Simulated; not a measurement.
The multiplicity was assumed; other spin states weren't computed. The geometry has Oh symmetry (within 0.05 Å) and had no frequency check at the DFT level, so a distortion to lower symmetry isn't ruled out.

Species: (ClGeO1.5)8 cube (charge 0, multiplicity 1).

Level of theory: PBE-D3(BJ)/def2-SVP. No frequencies were computed at this level.

Input:
```yaml
crystal:
  periodic: [false, false, false]
  atoms:
    - { symbol: Ge, position_ang: [2.341986, -0.000011, 1.656021] }
    - { symbol: Ge, position_ang: [0.00002, 2.341985, 1.656022] }
    - { symbol: Ge, position_ang: [-2.341972, 0.000014, 1.656035] }
    - { symbol: Ge, position_ang: [-0.000005, -2.341981, 1.656031] }
    - { symbol: Ge, position_ang: [2.341976, -0.000015, -1.656036] }
    - { symbol: Ge, position_ang: [0.000006, 2.341979, -1.65603] }
    - { symbol: Ge, position_ang: [-2.341984, 0.00001, -1.65602] }
    - { symbol: Ge, position_ang: [-0.000018, -2.341985, -1.656021] }
    - { symbol: O, position_ang: [1.415899, 1.415879, 2.002344] }
    - { symbol: O, position_ang: [1.415884, -1.415889, 2.00235] }
    - { symbol: O, position_ang: [2.831778, -0.000015, -0.000009] }
    - { symbol: O, position_ang: [-1.415867, 1.415894, 2.002353] }
    - { symbol: O, position_ang: [0.000016, 2.83178, -0.000005] }
    - { symbol: O, position_ang: [-1.415882, -1.415874, 2.002359] }
    - { symbol: O, position_ang: [-2.831776, 0.000015, 0.000009] }
    - { symbol: O, position_ang: [-0.000013, -2.83178, 0.000006] }
    - { symbol: O, position_ang: [1.415884, 1.415873, -2.002359] }
    - { symbol: O, position_ang: [1.415869, -1.415895, -2.002353] }
    - { symbol: O, position_ang: [-1.415882, 1.415888, -2.002349] }
    - { symbol: O, position_ang: [-1.415897, -1.41588, -2.002344] }
    - { symbol: Cl, position_ang: [3.991718, -0.000015, 2.822561] }
    - { symbol: Cl, position_ang: [0.00003, 3.991696, 2.822559] }
    - { symbol: Cl, position_ang: [-3.991716, 0.000027, 2.822602] }
    - { symbol: Cl, position_ang: [-0.000012, -3.991675, 2.822565] }
    - { symbol: Cl, position_ang: [3.991688, -0.000026, -2.822582] }
    - { symbol: Cl, position_ang: [0.000011, 3.991698, -2.822581] }
    - { symbol: Cl, position_ang: [-3.991711, 0.000015, -2.822556] }
    - { symbol: Cl, position_ang: [-0.00003, -3.991711, -2.822571] }
basis:
  gaussian: { orbitals: def2-svp }
hamiltonian:
  xc: pbe
  dispersion: d3bj
relax:
  max_steps: 150
  f_tol: 0.02
scf:
  lower_state_search: "off"
```

Output:

```
Functional definition: PBE
these checks for a lower state are left out or cut short: stability, starts, cluster_reference, orbital_swaps, neighbouring_geometries, increment
6084 factors; their error is unknown
mean field evaluation 1: about -576612.4773 eV, gradient 2.0e2 eV
mean field evaluation 2: about -576346.2097 eV, gradient 4.1e2 eV
mean field evaluation 4: about -576673.3766 eV, gradient 3.0e1 eV
mean field evaluation 8: about -576675.4628 eV, gradient 8.2e-1 eV
mean field evaluation 16: about -576675.0596 eV, gradient 1.2e-3 eV
mean field -576675.05958027 eV, -21192.4175551803 hartree, gradient 2.5e-6 eV, S^2 0.000000; 0 other end points of the search recorded, 0 dependent functions left out
reference -576675.05964848 eV, -21192.4175576872 hartree; 244, 244 occupied and 324, 324 virtual orbitals, 6084 factors
relax step   1: F+E_penalty+E_count = -576676.89356724 eV  Δ(F+E_penalty+E_count) = +0.000e0 eV  max|allowed force component| = 2.037e0 eV/Å  Δτ_max = 0.0000 Å  (20 SCF iters, accepted)
these checks for a lower state are left out or cut short: stability, starts, cluster_reference, orbital_swaps, neighbouring_geometries, increment
6084 factors; their error is unknown
mean field -576676.43232930 eV, -21192.4680027768 hartree, gradient 1.7e-6 eV, S^2 0.000000; 0 other end points of the search recorded, 0 dependent functions left out
reference -576676.43239872 eV, -21192.4680053277 hartree; 244, 244 occupied and 324, 324 virtual orbitals, 6084 factors
relax step   2: F+E_penalty+E_count = -576678.18578159 eV  Δ(F+E_penalty+E_count) = -1.292e0 eV  max|allowed force component| = 4.482e-1 eV/Å  Δτ_max = 0.1599 Å  (26 SCF iters, accepted)
these checks for a lower state are left out or cut short: stability, starts, cluster_reference, orbital_swaps, neighbouring_geometries, increment
6084 factors; their error is unknown
mean field evaluation 32: about -576676.7644 eV, gradient 1.3e1 eV
mean field -576676.61990069 eV, -21192.4748958982 hartree, gradient 1.3e-6 eV, S^2 0.000000; 0 other end points of the search recorded, 0 dependent functions left out
reference -576676.61996946 eV, -21192.4748984254 hartree; 244, 244 occupied and 324, 324 virtual orbitals, 6084 factors
relax step   3: F+E_penalty+E_count = -576678.35287639 eV  Δ(F+E_penalty+E_count) = -1.671e-1 eV  max|allowed force component| = 2.660e-1 eV/Å  Δτ_max = 0.0543 Å  (19 SCF iters, accepted)
these checks for a lower state are left out or cut short: stability, starts, cluster_reference, orbital_swaps, neighbouring_geometries, increment
6084 factors; their error is unknown
mean field -576676.62167873 eV, -21192.4749612399 hartree, gradient 1.5e-6 eV, S^2 0.000000; 0 other end points of the search recorded, 0 dependent functions left out
reference -576676.62174707 eV, -21192.4749637513 hartree; 244, 244 occupied and 324, 324 virtual orbitals, 6084 factors
relax step   4: F+E_penalty+E_count = -576678.36291299 eV  Δ(F+E_penalty+E_count) = -1.004e-2 eV  max|allowed force component| = 4.642e-2 eV/Å  Δτ_max = 0.0121 Å  (21 SCF iters, accepted)
these checks for a lower state are left out or cut short: stability, starts, cluster_reference, orbital_swaps, neighbouring_geometries, increment
6084 factors; their error is unknown
mean field -576676.62473824 eV, -21192.4750736748 hartree, gradient 2.0e-6 eV, S^2 0.000000; 0 other end points of the search recorded, 0 dependent functions left out
reference -576676.62480675 eV, -21192.4750761925 hartree; 244, 244 occupied and 324, 324 virtual orbitals, 6084 factors
relax step   5: F+E_penalty+E_count = -576678.36517195 eV  Δ(F+E_penalty+E_count) = -2.259e-3 eV  max|allowed force component| = 3.031e-3 eV/Å  Δτ_max = 0.0053 Å  (21 SCF iters, accepted)
Total energy: -576678.36524045 eV, -21192.5390359515 hartree
Atom 0 at     2.373516    -0.000010     1.678311 Å, force     0.003023     0.000001     0.002135 eV/Å
Atom 1 at     0.000018     2.373513     1.678315 Å, force    -0.000000     0.003021     0.002136 eV/Å
Atom 2 at    -2.373504     0.000015     1.678328 Å, force    -0.003024     0.000000     0.002137 eV/Å
Atom 3 at    -0.000007    -2.373507     1.678323 Å, force     0.000000    -0.003019     0.002136 eV/Å
Atom 4 at     2.373504    -0.000015    -1.678328 Å, force     0.003021    -0.000000    -0.002136 eV/Å
Atom 5 at     0.000007     2.373507    -1.678323 Å, force     0.000001     0.003022    -0.002137 eV/Å
Atom 6 at    -2.373516     0.000009    -1.678311 Å, force    -0.003022    -0.000000    -0.002136 eV/Å
Atom 7 at    -0.000018    -2.373513    -1.678315 Å, force     0.000000    -0.003022    -0.002137 eV/Å
Atom 8 at     1.458836     1.458817     2.063066 Å, force     0.000694     0.000694     0.000982 eV/Å
Atom 9 at     1.458821    -1.458825     2.063071 Å, force     0.000693    -0.000695     0.000982 eV/Å
Atom 10 at     2.917658    -0.000015    -0.000010 Å, force     0.001390    -0.000000     0.000000 eV/Å
Atom 11 at    -1.458807     1.458833     2.063076 Å, force    -0.000693     0.000694     0.000981 eV/Å
Atom 12 at     0.000016     2.917659    -0.000005 Å, force    -0.000000     0.001389     0.000000 eV/Å
Atom 13 at    -1.458822    -1.458810     2.063081 Å, force    -0.000694    -0.000695     0.000981 eV/Å
Atom 14 at    -2.917659     0.000015     0.000010 Å, force    -0.001389    -0.000000     0.000000 eV/Å
Atom 15 at    -0.000015    -2.917659     0.000005 Å, force    -0.000000    -0.001390    -0.000000 eV/Å
Atom 16 at     1.458822     1.458810    -2.063081 Å, force     0.000694     0.000695    -0.000982 eV/Å
Atom 17 at     1.458806    -1.458832    -2.063076 Å, force     0.000694    -0.000694    -0.000982 eV/Å
Atom 18 at    -1.458821     1.458825    -2.063071 Å, force    -0.000694     0.000694    -0.000981 eV/Å
Atom 19 at    -1.458837    -1.458818    -2.063066 Å, force    -0.000694    -0.000694    -0.000981 eV/Å
Atom 20 at     4.109635    -0.000017     2.905942 Å, force    -0.003030     0.000000    -0.002143 eV/Å
Atom 21 at     0.000032     4.109630     2.905949 Å, force    -0.000000    -0.003029    -0.002141 eV/Å
Atom 22 at    -4.109614     0.000027     2.905971 Å, force     0.003031     0.000000    -0.002143 eV/Å
Atom 23 at    -0.000011    -4.109620     2.905963 Å, force    -0.000000     0.003028    -0.002141 eV/Å
Atom 24 at     4.109615    -0.000027    -2.905970 Å, force    -0.003029    -0.000000     0.002142 eV/Å
Atom 25 at     0.000011     4.109620    -2.905963 Å, force    -0.000000    -0.003030     0.002142 eV/Å
Atom 26 at    -4.109635     0.000017    -2.905942 Å, force     0.003029     0.000000     0.002142 eV/Å
Atom 27 at    -0.000031    -4.109630    -2.905949 Å, force    -0.000000     0.003030     0.002142 eV/Å
Dipole moment:     0.000000    -0.000000     0.000000 e Å
Checks for a lower state left out: stability, starts, cluster_reference, orbital_swaps, neighbouring_geometries, increment
```

Cost: roughly 9 core-minutes.
